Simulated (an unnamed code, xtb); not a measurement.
# Ligand exchange: CH3K + HOCN → KOH + C2H3N

Species: CH3K `[CH3][K]`, singlet; HOCN (cyanic acid) `N#CO`, singlet; KOH `[OH][K]`, singlet; C2H3N (acetonitrile) `CC#N`, singlet. The partners trade CH3 for OH: K–CH3 and C–OH bonds give way to K–OH and C–CH3.

Shapes, held fixed at every level: PBE0-D4/def2-TZVP. Programs: unnamed code, xtb 6.7.1. The zero-point and thermal change to 298 K, harmonic and unscaled (PBE0-D4/def2-TZVP), is +7.9 kJ/mol.

Question: Estimate ΔH(298 K) of this reaction.

Answer: The highest level, CCSD(T)/def2-TZVPP, gives ΔH(298 K) = -224.0 kJ/mol; the levels span -236.0 to -153.9. GFN1-xTB strays far from the other rows. The column of differences is taken from that level and isn't an error. No measured value is set beside it here. Correlated rows may include outer-core shells of K, which these sets cover unevenly. Core time is wall time times threads, on shared x86 and Arm servers, and rough.

```json
{"level": "GFN1-xTB", "kind": "semi-empirical", "ΔH(298 K) (kJ/mol)": "-153.9", "less CCSD(T)/def2-TZVPP": "+70.1", "core time (sum over the molecules)": "–"}
{"level": "SPW92/def2-TZVPP", "kind": "LDA", "ΔH(298 K) (kJ/mol)": "-203.2", "less CCSD(T)/def2-TZVPP": "+20.8", "core time (sum over the molecules)": "6.7 s"}
{"level": "BHLYP-D4/def2-TZVPP", "kind": "global hybrid", "ΔH(298 K) (kJ/mol)": "-232.1", "less CCSD(T)/def2-TZVPP": "-8.1", "core time (sum over the molecules)": "11 s"}
{"level": "r2SCAN0-D4/def2-TZVPP", "kind": "global hybrid", "ΔH(298 K) (kJ/mol)": "-229.1", "less CCSD(T)/def2-TZVPP": "-5.1", "core time (sum over the molecules)": "17 s"}
{"level": "wB97X-V/def2-TZVPP", "kind": "range-separated hybrid", "ΔH(298 K) (kJ/mol)": "-232.5", "less CCSD(T)/def2-TZVPP": "-8.5", "core time (sum over the molecules)": "34 s"}
{"level": "B2PLYP/def2-TZVPP", "kind": "double hybrid", "ΔH(298 K) (kJ/mol)": "-228.4", "less CCSD(T)/def2-TZVPP": "-4.4", "core time (sum over the molecules)": "18 s"}
{"level": "MP2/def2-TZVPP", "kind": "perturbation theory", "ΔH(298 K) (kJ/mol)": "-236.0", "less CCSD(T)/def2-TZVPP": "-12.0", "core time (sum over the molecules)": "–"}
{"level": "CCSD/def2-TZVPP", "kind": "coupled cluster or CI", "ΔH(298 K) (kJ/mol)": "-228.4", "less CCSD(T)/def2-TZVPP": "-4.4", "core time (sum over the molecules)": "–"}
{"level": "CCSD(T)/def2-TZVPP", "kind": "coupled cluster or CI", "ΔH(298 K) (kJ/mol)": "-224.0", "less CCSD(T)/def2-TZVPP": "0.0", "core time (sum over the molecules)": "33 s"}
```

Run times (wall time), on various AMD EPYC, Arm Neoverse and Intel Xeon processors (where recorded): CCSD(T)/def2-TZVPP single point in the unnamed code (3 runs, 3 to 6 atoms), 1.5 to 3.1 s each on 2 to 4 threads; r2SCAN0-D4/def2-TZVPP single point in the unnamed code (3 runs, 3 to 6 atoms), 0.8 to 2.4 s each on 2 to 4 threads; PBE0-D4/def2-TZVP vibrational analysis in the unnamed code (4 runs, 3 to 6 atoms), 11 to 22 s each on 2 to 4 threads. This isn't a like-for-like benchmark. Some hosts were shared with other jobs. The unnamed code was a development build.
